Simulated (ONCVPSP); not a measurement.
Bk ONCV: all-electron and pseudo phase curves

```json
{
  "Element": "Bk (Z = 97)",
  "Generator": "ONCVPSP 4.0.1",
  "Type": "optimised norm-conserving Vanderbilt (ONCV)",
  "Functional": "PBE",
  "Relativity": "scalar-relativistic",
  "Frozen core": "[Rn]",
  "Valence charge": "11",
  "Reference configuration": "5f8 6d1 7s2",
  "Partial waves": "7s: rc 2.75 bohr, ncon 4, nbas 7, qcut 2 1/bohr, 2 projectors, debl 2.7 Ha; p scattering state at 0.22 Ha: rc 3.25 bohr, ncon 5, nbas 9, qcut 2.4 1/bohr, 1 projector; 6d: rc 3.50 bohr, ncon 4, nbas 9, qcut 4.4 1/bohr, 2 projectors, debl 1.1 Ha; 5f: rc 1.55 bohr, ncon 4, nbas 9, qcut 10.9 1/bohr, 3 projectors, debl 2.8 Ha",
  "Local potential": "polynomial inside 1.00 bohr (lpopt 2, dvloc0 2 Ha)",
  "Core correction": "polynomial model core, fcfact 0.65"
}
```

In the p channel the program set the typed energies aside and used 0.050 Ha.

The phase is arctan(r·R′/R) of the radial function R(r), unwrapped; energies in Ha, scanned from -2 to 5 Ha. A pole is an energy at which the radial function vanishes at the test radius. The pseudo phase is shifted by a multiple of π to meet the all-electron one at the reference energy, and phase errors are pseudo minus all-electron; the curves can meet again beyond the range given. Levels narrower than the energy grid can be missing from the lists of poles.

```json
{"channel": "s", "radius (bohr)": "2.79", "reference energy (Ha)": "-0.17", "poles, all-electron": "1.39", "poles, pseudo": "1.23, 1.68", "unbroken range about the reference energy with phases within 0.05 rad": "-1.8 to 1.4", "phase error 1 Ha above the reference energy (rad)": "-0.015"}
{"channel": "p", "radius (bohr)": "3.30", "reference energy (Ha)": "0.05", "poles, all-electron": "-0.94, 1.35, 4.69", "poles, pseudo": "0.22, 1.65, 4.78", "unbroken range about the reference energy with phases within 0.05 rad": "-0.1 to 0.1", "phase error 1 Ha above the reference energy (rad)": "-3.070"}
{"channel": "d", "radius (bohr)": "3.55", "reference energy (Ha)": "-0.07", "poles, all-electron": "0.15, 2.02", "poles, pseudo": "0.15, 2.03, 4.98", "unbroken range about the reference energy with phases within 0.05 rad": "below 3.2", "phase error 1 Ha above the reference energy (rad)": "+0.000"}
{"channel": "f", "radius (bohr)": "1.57", "reference energy (Ha)": "-0.28", "poles, all-electron": "0.51", "poles, pseudo": "0.51", "unbroken range about the reference energy with phases within 0.05 rad": "the whole range", "phase error 1 Ha above the reference energy (rad)": "-0.000"}
```

Note: ghosts flagged at negative energy: s at -141.0 eV, p at -134.9 eV; GHOST(+) flagged for s at 43.4 eV, d at 156.8 eV. A true bound ghost makes a file unfit for plane-wave use.

Phases in the d channel:

```tsv
E (Ha)	all-electron	pseudo
-1.98	1.403	1.403
-1.62	1.380	1.380
-1.26	1.347	1.347
-0.90	1.287	1.287
-0.54	1.136	1.136
-0.18	-0.241	-0.241
0.18	-1.603	-1.603
0.54	-1.971	-1.971
0.90	-3.759	-3.759
1.26	-4.483	-4.483
1.62	-4.629	-4.629
1.98	-4.704	-4.704
2.34	-4.768	-4.767
2.70	-4.854	-4.852
3.06	-5.108	-5.090
3.42	-7.136	-7.063
3.78	-7.654	-7.645
4.14	-7.757	-7.754
4.50	-7.806	-7.806
4.86	-7.839	-7.842
```

The ONCVPSP run behind this took 9.8 s on one thread (processor not recorded).
